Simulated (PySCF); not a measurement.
Job file and geometry (Å, from GFN2-xTB) of an NMR shielding run on SMILES [C@H](BC#C)([GeH3])[GeH2][GeH3], C3H11BGe3, GIAO PBE0/pcSseg-1 NMR shielding, non-relativistic, gas phase in PySCF; density fitting, a coarse starting grid and PySCF grid level 2 are the driver's defaults:

```
$ OMP_NUM_THREADS=1 python probes_run.py task.json out

{"job": {"kind": "nmr", "xc": "PBE0", "basis": "pcSseg-1"}, "charge": 0, "multiplicity": 1}
C     -3.424372     2.091409    -0.605621
C     -2.746258     1.095992    -0.550120
B     -1.870777    -0.124118    -0.471101
C     -0.593041    -0.094073     0.409201
Ge    -0.254370    -1.741944     1.432665
Ge     0.932989     0.113467    -0.860549
Ge     2.991102     0.537515     0.267090
H     -4.024559     2.953996    -0.660509
H     -2.131610    -1.074208    -1.110089
H     -0.552594     0.761084     1.091083
H      1.089251    -1.709816     2.111413
H     -0.288145    -2.959950     0.563378
H     -1.288238    -1.927963     2.507233
H      0.616367     1.232274    -1.838366
H      1.024996    -1.108768    -1.747837
H      3.995206    -0.570855     0.155903
H      3.691373     1.761821    -0.240772
H      2.823921     0.770456     1.741062
```

Question: What does the program print?

Answer: 
```
coarse grid: 70160 points
cycle   1  E = -6374.9187009890  dE = -1.473e+00  |g| = 1.488e+00  |ddm| = 4.160e+00
cycle   2  E = -6374.8266129895  dE =  9.209e-02  |g| = 1.521e+00  |ddm| = 1.581e+00
cycle   3  E = -6375.0487930582  dE = -2.222e-01  |g| = 2.996e-01  |ddm| = 1.086e+00
cycle   4  E = -6375.0649898113  dE = -1.620e-02  |g| = 1.674e-01  |ddm| = 3.138e-01
cycle   5  E = -6375.0716888057  dE = -6.699e-03  |g| = 2.420e-02  |ddm| = 1.215e-01
cycle   6  E = -6375.0718393258  dE = -1.505e-04  |g| = 6.559e-03  |ddm| = 2.614e-02
cycle   7  E = -6375.0718493596  dE = -1.003e-05  |g| = 1.741e-03  |ddm| = 7.514e-03
cycle   8  E = -6375.0718503085  dE = -9.489e-07  |g| = 3.459e-04  |ddm| = 2.353e-03
final grid: 143040 points
cycle   9  E = -6375.0718769047  dE = -1.297e-07  |g| = 4.710e-04  |ddm| = 3.137e-03
cycle  10  E = -6375.0718768155  dE =  8.922e-08  |g| = 7.681e-04  |ddm| = 1.027e-03
cycle  11  E = -6375.0718769546  dE = -1.391e-07  |g| = 1.611e-04  |ddm| = 5.977e-04
cycle  12  E = -6375.0718769609  dE = -6.259e-09  |g| = 2.340e-05  |ddm| = 1.214e-04
cycle  13  E = -6375.0718769610  dE = -1.310e-10  |g| = 9.875e-06  |ddm| = 3.120e-05
converged SCF energy = -6375.0718769610

GIAO shielding tensors (ppm)
atom      isotropic    diamagn.    paramagn.     s11        s22        s33       span
  0 C       58.979     261.477    -202.498      4.639     26.468    145.831    141.191
  1 C       87.725     254.424    -166.699    -22.468    -10.833    296.478    318.946
  2 B       38.709     191.789    -153.080    -35.413     24.689    126.851    162.264
  3 C      165.348     258.980     -93.631    122.507    186.544    186.994     64.487
  4 Ge    1554.463    2755.087   -1200.624   1465.946   1505.822   1691.622    225.677
  5 Ge    1577.322    2756.811   -1179.489   1504.544   1525.511   1701.912    197.368
  6 Ge    1676.967    2754.879   -1077.912   1635.607   1668.939   1726.354     90.747
  7 H       27.428      33.300      -5.871     24.613     25.057     32.615      8.002
  8 H       25.535      29.024      -3.489     20.674     25.925     30.005      9.331
  9 H       30.103      34.536      -4.434     27.207     27.464     35.636      8.430
 10 H       27.940      29.738      -1.798     19.972     25.719     38.128     18.156
 11 H       27.931      29.383      -1.452     21.149     23.308     39.336     18.188
 12 H       27.839      28.541      -0.702     20.481     22.379     40.656     20.175
 13 H       27.652      30.249      -2.597     19.619     23.376     39.962     20.343
 14 H       27.741      30.534      -2.794     20.938     22.897     39.387     18.449
 15 H       28.266      28.577      -0.311     21.104     22.795     40.899     19.795
 16 H       28.383      28.602      -0.218     21.135     22.456     41.560     20.424
 17 H       28.370      29.192      -0.822     20.999     24.448     39.663     18.664
```

Relativistic effects, spin–orbit coupling among them, are left out; they matter for Ge and for the light atoms bonded to it.

Size and cost of the density-fitted run: 246 basis functions, 79 s wall time on 1 thread of an Arm Neoverse V1, shared host; peak memory 1.3 GiB.
